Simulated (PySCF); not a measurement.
Computed properties of Ti(Cl)3(NH2) (Cl₃H₂NTi), SMILES [NH2][Ti]([Cl])([Cl])[Cl], multiplicity 1

Ti(Cl)3(NH2) (Cl3H2NTi), SMILES [Cl][Ti]([NH2])([Cl])[Cl], multiplicity 1. Geometry: B3LYP-D3(BJ)/def2-SVP. The multiplicity is an assumed one; no other spin state was optimised. The isomer is the one that the SMILES or the coordinates give; other isomers of the formula were not compared. Other conformers were not sampled. All values are computed for the isolated molecule unless a solvent is named; none is compared with measurement here.

**Structure.** The optimised structure has Cs symmetry. All 15 harmonic modes at B3LYP-D3(BJ)/def2-SVP (PySCF) are real, so it is a minimum. With heavy atoms numbered as in [Ti:1]([Cl:2])([Cl:3])([Cl:4])[NH2:5], the shortest bond between them is Ti1–N5 at 1.834 Å and the longest Ti1–Cl4 at 2.200 Å.

**Vibrations.** The strongest infrared lines (harmonic, unscaled, degenerate partners summed) lie at 493 cm⁻¹ (269 km/mol, Ti 47 %, Cl 32 %, H 13 %), 3515 cm⁻¹ (136 km/mol, H 96 %), 757 cm⁻¹ (120 km/mol, N 59 %, Ti 28 %, H 13 %). The softest mode is at 47 cm⁻¹ and the zero-point energy is 17.8 kcal/mol.

**Electronic structure.** HF/def2-TZVP (PySCF) places the frontier levels at -11.79 and 1.03 eV, a gap of 12.82 eV, and gives a dipole moment of 3.08 D and a mean polarisability of 72.6 bohr³. PBE/def2-TZVP (PySCF) at the same geometry gives -7.13 and -4.12 eV, so its gap is 9.81 eV narrower. An orbital gap is neither the optical nor the fundamental gap.

**Excitations.** TDA-PBE0/def2-SVPD (PySCF) has S1 at 3.47 eV (357 nm, f = 0.004, weak); the most intense of the 10 singlets computed lies at 4.36 eV (f = 0.01). T1 (TDA) is at 3.32 eV, 0.15 eV under S1. TDA-PBE/def2-SVPD (PySCF) puts S1 at 3.00 eV. At TDA-PBE0 no vertical singlet excitation falls in the visible range (under 3.1 eV), while the S1 of TDA-PBE lies just inside it.

**NMR.** GIAO shifts at PBE0/pcSseg-1 (PySCF) (non-relativistic, atoms alike by connectivity averaged): ¹H at 10.0 ppm against TMS.
